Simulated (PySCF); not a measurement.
Species: C3H11OPSi (charge +1 and doublet state).
Structure used (GFN2-xTB), in Å, numbered top down from 1:
```xyz
17
C3H11OPSi angstrom
C     -0.9655    1.3232    0.2160
C     -0.9819    0.0310   -0.5853
C     -2.0203   -0.9524   -0.0719
O      0.3099   -0.5719   -0.5447
Si     1.4121   -1.0825    0.4566
P      2.7308    0.8890    0.8833
H     -1.9263    1.8204    0.1242
H     -0.7798    1.1117    1.2676
H     -0.1946    1.9956   -0.1556
H     -1.1580    0.2433   -1.6456
H     -3.0137   -0.5346   -0.2040
H     -1.8632   -1.1555    0.9848
H     -1.9624   -1.8865   -0.6243
H      1.0865   -1.4602    1.8246
H      2.3263   -1.8286   -0.3919
H      4.0526    0.4920    1.0512
H      2.9405    1.5781   -0.3083
```

The hyperfine couplings belong to this conformer and change with its torsions.

The species is `CC(C)O[SiH2][PH2+]` [radical] (charge +1).

Method used: UKS B3LYP, pcH-1 on C H O P Si, non-relativistic, mean-field spin-orbit, GIAO in PySCF 2.14.0. The structure is a single GFN2-xTB conformer in the gas phase; no vibrational or solvent corrections. Couplings are sensitive to structure, and on GFN2-xTB geometries they can be far from those on DFT ones, by a factor of two or more for some ions and for spin on atoms past the first row. No stability test was run, so a lower SCF solution isn't excluded.

**Question.** The isotropic 13C couplings, averaged over equivalent nuclei, are +4.5, -2.5 MHz. Assign them to C1/C3; C2.

**Answer.** 
```json
{"site": "C1/C3", "a_iso (MHz)": "+4.5", "ρ(0) (bohr⁻³)": "+0.0040", "position": "4 bonds from P6", "distance from P6 (Å)": "4.48", "spin population": "+0.01", "largest |T| (MHz)": "1.8"}
{"site": "C2", "a_iso (MHz)": "-2.5", "ρ(0) (bohr⁻³)": "-0.0023", "position": "3 bonds from P6", "distance from P6 (Å)": "4.08", "spin population": "0.00", "largest |T| (MHz)": "1.1"}
```

ρ(0) is the spin density at the nucleus and T the dipolar tensor; a_iso includes a spin–orbit part; entries for several nuclei are means. The largest Mulliken spin populations are on P6 (+0.87) and O4 (+0.08). P6 is the only atom above +0.15. The angles at P6 add up to 313.4°, so it is pyramidal.

Examples of negative spin density at the nucleus (bohr⁻³): Si5 (-0.0369), H16/H17 (-0.0031) and C2 (-0.0023).

Class means assume fast exchange of nuclei equivalent by connectivity; if that motion is slow, each nucleus keeps its own coupling. The six 1H nuclei of mean +1.0 MHz run from -0.7 to 5.6 MHz in the frozen geometry. The 1H value of +59.3 MHz is a mean of couplings from -5.9 to 124.5 MHz in this one geometry, not an average over conformers. The 1H value of -13.6 MHz is a mean of couplings from -21.2 to -6.1 MHz in this one geometry, not an average over conformers.

Cost: the PySCF run behind this (17 atoms in its input) took 97 s of wall time on one thread of Arm Neoverse V1, with a peak memory of 0.97 GiB. The host was shared with other jobs, which can slow a run.
